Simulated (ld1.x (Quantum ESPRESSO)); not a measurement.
**Building the TM potential for gold (Au) (LDA (PZ), fully relativistic).**

ld1.x (Quantum ESPRESSO) 7.5 input, shortened:

```
&input
   title='Au', zed=79., rel=2, dft='PZ', iswitch=3,
   config='[Xe] 4f14 5d10 6s1 6p0', rel_dist='average'
 /
 &inputp
   pseudotype=2, tm=.true., lloc=1,
   nlcc=.false.
 /
3
6S  1  0   1.00   0.00  2.30  2.30  0.0
5D  3  2  10.00   0.00  1.25  1.25  0.0
5P  2  1   6.00   0.00  1.05  1.05  0.0
 &test
   configts(1)='5p6 5d10 6s1 6p0'
 /
```

Open shells are filled in proportion to 2j + 1 (rel_dist='average').

All-electron outer shells of the reference configuration (LDA (PZ), scalar-relativistic, ld1.x):

```tsv
shell	level (eV)	outermost node (bohr)	outermost maximum (bohr)
5s	-108.78	0.48	0.84
4f	-81.59	–	0.37
5p	-60.06	0.52	0.96
5d	-7.12	0.56	1.21
6s	-6.09	1.11	2.32
6p	-0.89	1.32	3.51
```

Q: Does this generation succeed?

A: No. ld1.x (Quantum ESPRESSO) 7.5 stopped with "run_pseudo: Errors in PS-KS equation": the pseudo-atom solver did not find the valence states with the expected number of nodes, which is the usual sign of a ghost state. Before that it printed "Warning: n=1, l=0 expected 0 nodes, found 1".

Time and hardware: the calculation behind this lasted 1.4 s of wall time on one thread (processor not recorded).
